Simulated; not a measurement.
Consider the redistribution: `C[O][SnH]([Cl])[S]C` + `[SiH3][O][Sn][Cl]` → `C[O][SnH]([Cl])[Cl]` + `C[S][Sn][O][SiH3]`.

Calculated with an electronic-structure code (gas phase, PBE0-D4/def2-TZVP geometries, no zero-point term in ΔE). CBS: MP2 limit from def2 TZ/QZ plus the TZ coupled-cluster correction, frozen cores. Functionals use def2-TZVPP. B3LYP here is the variant with VWN-RPA as its local correlation; programs differ in this. Elements past krypton have def2 core potentials. For Sn outer-core shells are correlated without core-valence functions, which leaves a few kJ/mol of doubt a bond. One conformer a species, not always the lowest.

`C[O][SnH]([Cl])[S]C`:

Cartesian coordinates in Å:
```
C 0.141 -1.880 1.792
O 0.993 -0.755 1.818
Sn 0.678 0.753 0.632
Cl -1.473 1.566 1.049
S 0.671 -0.073 -1.600
C -0.470 1.095 -2.402
H 0.572 -2.639 2.450
H -0.864 -1.638 2.159
H 0.047 -2.310 0.788
H 1.797 1.950 1.073
H -1.411 1.163 -1.859
H -0.022 2.082 -2.506
H -0.659 0.686 -3.395
```

`[SiH3][O][Sn][Cl]`:

Cartesian coordinates in Å:
```
Si -0.117 -0.521 0.808
O 1.048 0.374 0.073
Sn 1.325 1.437 -1.553
Cl -0.845 1.118 -2.477
H -0.538 -1.660 -0.051
H 0.438 -1.058 2.078
H -1.311 0.310 1.121
```

`C[O][SnH]([Cl])[Cl]`:

Z-matrix (Å, degrees):
```
C
O 1 1.414
H 1 1.096 2 111.9
H 1 1.096 2 112.0 3 122.4
H 1 1.092 2 107.4 3 -118.8
Sn 2 1.935 1 120.8 3 -61.3
Cl 6 2.312 2 107.7 1 56.9
Cl 6 2.312 2 107.7 1 -57.1
H 6 1.688 2 109.9 1 179.9
```

`C[S][Sn][O][SiH3]`:

Z-matrix (Å, degrees):
```
C
S 1 1.814
H 1 1.090 2 108.5
H 1 1.089 2 110.7 3 120.7
H 1 1.089 2 108.5 3 -118.7
Sn 2 2.414 1 106.2 3 -120.6
O 6 1.993 2 95.9 1 0.0
Si 7 1.631 6 138.3 2 179.9
H 8 1.488 7 110.3 6 -119.9
H 8 1.488 7 110.3 6 120.1
H 8 1.493 7 111.3 6 0.0
```

```tsv
level	ΔE (kJ/mol)	difference from CCSD(T)/CBS
PBE-D4	12.3	-3.0
r2SCAN-D4	11.2	-4.1
PBE0-D4	13.2	-2.1
B3LYP-D4	14.4	-0.9
ωB97X-V	16.7	1.4
ωB97M-V	16.4	1.1
B2PLYP	12.2	-3.1
PBE	11.0	-4.3
r2SCAN	10.9	-4.4
PBE0	12.1	-3.2
B3LYP	12.2	-3.1
HF/def2-TZVPP	14.9	-0.4
MP2/def2-TZVPP	14.1	-1.2
SCS-MP2/def2-TZVPP	14.7	-0.6
CCSD/def2-TZVPP	14.0	-1.3
CCSD(T)/def2-TZVPP	12.4	-2.9
HF/def2-QZVPP	14.9	-0.4
MP2/def2-QZVPP	15.8	0.5
SCS-MP2/def2-QZVPP	16.0	0.7
HF/CBS(def2)	14.9	-0.4
MP2/CBS(def2)	17.0	1.7
CCSD/CBS(def2)	16.9	1.6
CCSD(T)/CBS	15.3	0
```

Largest T1 diagnostic among the species: 0.016.

CCSD(T)/CBS has its own doubt, a few kJ/mol and more with outer-core shells, so smaller differences from it don't rank the levels.

Wall-clock times of runs on species here (7 to 13 atoms): PBE-D4/def2-TZVPP single point (4 runs), 3 to 6 s each on 2 to 4 threads, plus one NVIDIA H100 GPU for 2 of the runs; wB97X-V/def2-TZVPP single point (4 runs), 4 to 14 s each on 2 to 4 threads, plus one NVIDIA H100 GPU for 2 of the runs; MP2/def2-QZVPP single point (4 runs), 5.5 to 26 s each on 2 to 4 threads, plus one NVIDIA H100 GPU for 2 of the runs; PBE0-D4/def2-TZVP vibrational analysis (2 runs), 2.8 to 3.1 min each on 2 to 4 threads. They ran on AMD EPYC 7R13 or Arm Neoverse V1 (where recorded). Some hosts and some GPUs were shared, and the program was a development build.
